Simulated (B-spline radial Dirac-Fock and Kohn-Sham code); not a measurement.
**Auger decay of the L2 hole in Db³⁺**

System: Db³⁺ in the configuration [Rn] 5f14 6d2 (predicted ground configuration).

Method: a relativistic independent-particle model: LDA orbitals of the hole state, radiative multipoles to third order, Auger rates from the Coulomb interaction with a continuum orbital, Dirac-Fock energies. Computed with a radial finite-basis atomic code. Kinetic energies are configuration averages from the vacuum level; the two-hole energies are estimated from single-hole states.

```
transition  kinetic energy (eV)  width (meV)  share (%)
   L2-L3M3               1106.3          190        3.3
   L2-L3M4               1792.8         1210       21.2
   L2-L3M5               2136.2          252        4.4
   L2-L3N2               5233.9          286        5.0
   L2-L3N4               6087.5          260        4.6
   L2-L3N5               6178.4         56.3        1.0
   L2-L3O2               6929.8         70.6        1.2
   L2-L3O4               7208.7         58.6        1.0
   L2-M1M2              14283.8          188        3.3
   L2-M2M2              14724.3          184        3.2
   L2-M2M3              16542.5          385        6.7
   L2-M2M4              17255.4          157        2.7
   L2-M2M5              17571.3          204        3.6
   L2-M3M4              19048.8          168        2.9
   L2-M4M4              19748.4          107        1.9
   L2-M4M5              20076.5          420        7.4
   L2-M2N1              20427.8         53.3        0.9
   L2-M2N2              20651.0         84.0        1.5
   L2-M2N3              21156.9          104        1.8
   L2-M2N5              21586.3         55.9        1.0
   L2-M3N2              22442.4         68.2        1.2
   L2-M4N4              24007.1         48.0        0.8
   L2-M4N5              24092.9          105        1.8
   L2-M5N4              24332.0         77.0        1.3
```

Coster-Kronig rates are the weakest part of this model and often come out 1.5 to 2.5 times too large. The listed channels hold 84 % of the non-radiative rate. Summed by principal shells, of 5.71 eV in all: LMM 33.1 %, LLM 28.9 %, LMN 15.6 %, LLN 12.2 %, LMO 3.8 %, LLO 2.9 %.
